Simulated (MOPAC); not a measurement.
A run for MOPAC: PM6 on AlH5O (SMILES O.[AlH3]), a point of a bond scan (R = 1.908 Å).

```
PM6 1SCF PRECISE CHARGE=0 THREADS=1
AlH5O

Al    -0.69794648 1     0.35567590 1    -0.10877087 1
H     -0.98323243 1     0.96017621 1     1.67806292 1
H     -0.19695153 1     1.43627868 1    -1.17086149 1
H     -1.50817342 1    -0.89128246 1    -0.67101265 1
O      1.06451191 1    -0.61188158 1     0.22513145 1
H      1.76118518 1    -0.07063377 1     0.61838144 1
H      1.43683357 1    -1.06252270 1    -0.54379479 1
```

Program output:

```
*******************************************************************************
 **                                                                           **
 **                              MOPAC v23.2.5                                **
 **                                                                           **
 *******************************************************************************
 ** MOPAC's Digital Object Identifier: https://doi.org/10.5281/zenodo.6511958 **
 **                                                                           **
 ** Please cite the open-source release paper for use of this MOPAC version:  **
 ** J. E. Moussa and J. J. P. Stewart (2026)                                  **
 ** MOPAC: An open-source semiempirical molecular orbital program             **
 ** J. Open Source Softw., 11(119), 8025, https://doi.org/10.21105/joss.08025 **
 *******************************************************************************

                              PM6 CALCULATION RESULTS

 *******************************************************************************
 *  PM6        - The PM6 Hamiltonian to be used
 *
 *
 *
 *                 CHARGE ON SYSTEM = 0
 *
 *
 *
 *  PRECISE    - TIGHTER CRITERIA TO BE USED
 *  1SCF       - DO 1 SCF AND THEN STOP
 *  THREADS=1  - MULTI-THREADING NOT USED
 *  T=         - A TIME OF 172800.0 SECONDS REQUESTED
 *  DUMP=N     - RESTART FILE WRITTEN EVERY 7200.0 SECONDS REQUESTED
 *******************************************************************************
PM6 1SCF PRECISE CHARGE=0 THREADS=1
 AlH5O

   ATOM   CHEMICAL          X               Y               Z
  NUMBER   SYMBOL      (ANGSTROMS)     (ANGSTROMS)     (ANGSTROMS)

     1      Al         -0.69794648  *   0.35567590  *  -0.10877087  *
     2       H         -0.98323243  *   0.96017621  *   1.67806292  *
     3       H         -0.19695153  *   1.43627868  *  -1.17086149  *
     4       H         -1.50817342  *  -0.89128246  *  -0.67101265  *
     5       O          1.06451191  *  -0.61188158  *   0.22513145  *
     6       H          1.76118518  *  -0.07063377  *   0.61838144  *
     7       H          1.43683357  *  -1.06252270  *  -0.54379479  *



          CARTESIAN COORDINATES

    NO.       ATOM           X           Y           Z

     1        Al         -0.6979      0.3557     -0.1088
     2         H         -0.9832      0.9602      1.6781
     3         H         -0.1970      1.4363     -1.1709
     4         H         -1.5082     -0.8913     -0.6710
     5         O          1.0645     -0.6119      0.2251
     6         H          1.7612     -0.0706      0.6184
     7         H          1.4368     -1.0625     -0.5438

 General Reference for PM6:
 "Optimization of Parameters for Semiempirical Methods V: Modification of NDDO Approximations
 and Application to 70 Elements", J. J. P. Stewart, J. Mol. Mod., 13, 1173-1213 (2007)
 URL: https://link.springer.com/article/10.1007/s00894-007-0233-4

           Empirical Formula: H5 O Al  =     7 atoms



      MOLECULAR POINT GROUP   :   C1


      RHF CALCULATION, NO. OF DOUBLY OCCUPIED LEVELS = 7


 -------------------------------------------------------------------------------
 PM6 1SCF PRECISE CHARGE=0 THREADS=1
 AlH5O



     1SCF WAS SPECIFIED, SO BFGS WAS NOT USED
     SCF FIELD WAS ACHIEVED


                              PM6 CALCULATION
                                                       MOPAC v23.2.5 Linux




          FINAL HEAT OF FORMATION =         42.07834 KCAL/MOL =     176.05577 KJ/MOL


          COSMO AREA              =         92.73 SQUARE ANGSTROMS
          COSMO VOLUME            =         77.10 CUBIC ANGSTROMS

          IONIZATION POTENTIAL    =          9.298210 EV
          HOMO LUMO ENERGIES (EV) =         -9.298  0.979
          NO. OF FILLED LEVELS    =          7
          MOLECULAR WEIGHT        =         48.0204         POINT GROUP:  C1

          MOLECULAR DIMENSIONS (Angstroms)

            Atom       Atom       Distance
            H     7    H     2     3.85807
            H     6    H     4     3.50055
            H     3    O     5     2.39040


          SCF CALCULATIONS        =          1





   ATOM   CHEMICAL          X               Y               Z
  NUMBER   SYMBOL      (ANGSTROMS)     (ANGSTROMS)     (ANGSTROMS)

     1      Al         -0.69794648  *   0.35567590  *  -0.10877087  *
     2       H         -0.98323243  *   0.96017621  *   1.67806292  *
     3       H         -0.19695153  *   1.43627868  *  -1.17086149  *
     4       H         -1.50817342  *  -0.89128246  *  -0.67101265  *
     5       O          1.06451191  *  -0.61188158  *   0.22513145  *
     6       H          1.76118518  *  -0.07063377  *   0.61838144  *
     7       H          1.43683357  *  -1.06252270  *  -0.54379479  *

                             CARTESIAN COORDINATES

   1   Al       -0.697946480     0.355675900    -0.108770870
   2    H       -0.983232430     0.960176210     1.678062920
   3    H       -0.196951530     1.436278680    -1.170861490
   4    H       -1.508173420    -0.891282460    -0.671012650
   5    O        1.064511910    -0.611881580     0.225131450
   6    H        1.761185180    -0.070633770     0.618381440
   7    H        1.436833570    -1.062522700    -0.543794790


           Empirical Formula: H5 O Al  =     7 atoms



      MOLECULAR POINT GROUP   :   C1


                  EIGENVALUES
 -32.00708 -20.53296 -16.94605 -14.57778 -13.07461 -10.76207  -9.29821   0.97865
   3.46702   3.85738   4.54543   5.62261   6.09184 116.31459 116.36749 116.65823
 117.22876 117.35248


              NET ATOMIC CHARGES AND DIPOLE CONTRIBUTIONS

  ATOM NO.   TYPE          CHARGE      No. of ELECS.   s-Pop       p-Pop       d-Pop
    1         Al           0.114840        2.8852     1.11329     1.74526     0.02661
    2          H          -0.113340        1.1133     1.11334
    3          H          -0.108770        1.1088     1.10877
    4          H          -0.087294        1.0873     1.08729
    5          O          -0.486039        6.4860     1.70762     4.77842
    6          H           0.340832        0.6592     0.65917
    7          H           0.339772        0.6602     0.66023
 DIPOLE           X         Y         Z       TOTAL
 POINT-CHG.     3.629    -1.124    -0.481     3.829
 HYBRID         0.612    -0.076    -0.107     0.626
 SUM            4.240    -1.200    -0.588     4.446


          ATOMIC ORBITAL ELECTRON POPULATIONS

     Atom    s        px        py        pz      x^2-y^2     xz        z^2       yz        xy
    1 Al   1.11329   0.32986   0.66332   0.75208   0.00403   0.00331   0.00542   0.00670   0.00715
    2  H   1.11334
    3  H   1.10877
    4  H   1.08729
    5  O   1.70762   1.53946   1.67414   1.56481
    6  H   0.65917
    7  H   0.66023

 **********************
 *                    *
 * JOB ENDED NORMALLY *
 *                    *
 **********************




 == MOPAC DONE ==
```

The run finished.

Cost: very roughly 0.03 core-seconds.
